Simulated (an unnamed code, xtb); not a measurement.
Ranking isomers of C4H5FO2Si

4 gas-phase structures of C4H5FO2Si, from a drawn sample of its isomers (lower ones may exist). Each was relaxed with GFN2-xTB; where two conformers were screened, the lower at r2SCAN-D4/def2-SVP is listed:

A. `O=C1CC([SiH2]F)=CO1`, a singlet
B. `O=C1OCC=C1[SiH2]F`, a singlet
C. `Fc1ccc(O[SiH3])o1`, a singlet
D. `C#CC(=O)O[Si@H](C)F`, a singlet

Estimate their order in r2SCAN-D4/def2-SVP energy at these geometries, lowest first.

Calculated order at r2SCAN-D4/def2-SVP: B (0.0), A (10.0), D (26.7), C (176.0) kJ/mol. CCSD(T)/def2-SVP + ΔMP2/def2-TZVPP after further relaxation puts D lowest instead.

Energies above the lowest of each column, in kJ/mol; the last columns are at B3LYP/def2-SVP geometries and were run for some of them only (a dash: not run or not comparable):

```csv
structure,GFN2-xTB,HF/STO-3G,r2SCAN-D4/def2-SVP,B3LYP/def2-SVP,CCSD(T)/def2-SVP + ΔMP2/def2-TZVPP
B,6.8,7.8,0.0,0.0,13.9
A,0.0,0.0,10.0,8.9,24.5
D,50.6,114.6,26.7,6.3,0.0
C,25.5,37.0,176.0,–,–
```

CCSD(T)/def2-SVP + ΔMP2/def2-TZVPP puts D lowest of those it was run on; GFN2-xTB picks A, HF/STO-3G picks A, r2SCAN-D4/def2-SVP picks B, B3LYP/def2-SVP picks B. CCSD(T)/def2-SVP + ΔMP2/def2-TZVPP orders those it was run on as D (0.0), B (13.9), A (24.5) kJ/mol. Flexible structures stand in one conformer each, not always the lowest. Frequencies (GFN2-xTB) were run for A, B, D alone. The ΔMP2 step shifts differences by up to 16.0 kJ/mol, which makes them less sure. ΔMP2 is the change of the MP2 energy from the smaller to the larger basis.

Over these structures GFN2-xTB departs from r2SCAN-D4/def2-SVP by 59.0 kJ/mol on average once a common shift is removed. The r2SCAN-D4/def2-SVP energy: about 1.8 s on a shared host (unnamed code, xtb 6.7.1).

Hardware for the timed runs behind this: 4 threads of Arm Neoverse V1. The machines were shared, and the unnamed code was a development build.
